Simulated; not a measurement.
Ideal-gas functions of `OC1[SiH2][Se]1` at 298.15 K and 1 bar, from a frequency run at PBE0-D4/def2-TZVP.

Molar mass 139.09 g/mol, point group C1 (symmetry number 1), electronic degeneracy 1, moments of inertia 100.836, 165.644, 246.966 u Å². Harmonic wavenumbers (cm⁻¹, unscaled): 232, 268, 405, 424, 473, 549, 567, 685, 755, 944, 947, 1154, 1240, 1392, 2242, 2266, 3130, 3823.

Use S(trans) = R[1.5 ln M + 2.5 ln T − 1.1517]; rotational temperatures θ = 24.2544 K / I; S(rot) = R[ln(√π/σ · √(T³/θAθBθC)) + 1.5]; for each mode x = 1.438777 ν̃/T, S = R[x/(eˣ − 1) − ln(1 − e⁻ˣ)] and H = RT x/(eˣ − 1); 1 cm⁻¹ = 0.0119627 kJ/mol; R = 8.31446 J/(mol·K).

By hand: the entropy, in J/(mol·K).

Translation 170.4. Rotation: θ = 0.2405, 0.1464, 0.0982 K, giving 111.8. Vibration, mode by mode: 7.80, 6.73, 3.95, 3.68, 3.05, 2.29, 2.13, 1.36, 1.03, 0.49, 0.48, 0.21, 0.15, 0.08, 0.00, 0.00, 0.00, 0.00, in all 33.4. Electronic 0.0. Sum 315.6 J/(mol·K).

By hand: H − E and G − E in kJ/mol, counted from the electronic energy.

Zero-point energy ½ × 21496 × 0.0119627 = 128.6; thermal vibration 6.6; translation, rotation and pV give 4 RT = 9.9. H − E = 145.1 kJ/mol, and G − E = 145.1 − 298.15 × 315.6/1000 = 51.0 kJ/mol.

Vibration gives 11 % of the entropy. The sum counts one conformer and one mirror image; others add a mixing term.

Wall times of runs on this molecule (8 atoms): PBE0-D4/def2-TZVP relaxation, 23 s; PBE0-D4/def2-TZVP vibrational analysis, 1.7 min. They ran on 4 threads of Arm Neoverse V1. The hosts were shared, and the program was a development build.
